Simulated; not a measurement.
Results of a calculation; reference values are marked as such.
Problem. These are the eigenvalues of the occupied orbitals of an atom or ion with whole-number occupations (eV). Level of theory: scalar-relativistic Kohn-Sham, PBEsol, spin-polarised, spherical densities, finite nucleus; Fermi nuclear charge, rms radius of each element as measured or else 0.836 A^(1/3) + 0.57 fm (a radial shooting solver on a logarithmic mesh with Libxc functionals).

| orbital | eigenvalue |
|---|---|
| 1s up | -130042.3 |
| 1s down | -130042.2 |
| 2s up | -28311.07 |
| 2s down | -28305.75 |
| 2p up | -24091.97 |
| 2p down | -24087.30 |
| 3s up | -10338.57 |
| 3s down | -10331.95 |
| 3p up | -9155.232 |
| 3p down | -9148.867 |
| 3d up | -8241.248 |
| 3d down | -8233.389 |

Which element is it, and in what charge state? The configuration may be excited. Open shells, if any, are filled with parallel spins first.

Solution. Z = 95, americium, charge +68: Am68+ in [Ar] 3d9. The list shows which subshells hold electrons but not how many an open one holds; the 1s level, -4779 hartree, gives Z - s = 97.8 by -(Z - s)^2/2, which with screening and relativity narrows Z to a few neighbours, and the depths of the outer levels then fix element, charge and occupations together.

Cost: the calculation behind this took 0.14 s (wall time) on one thread (processor not recorded).
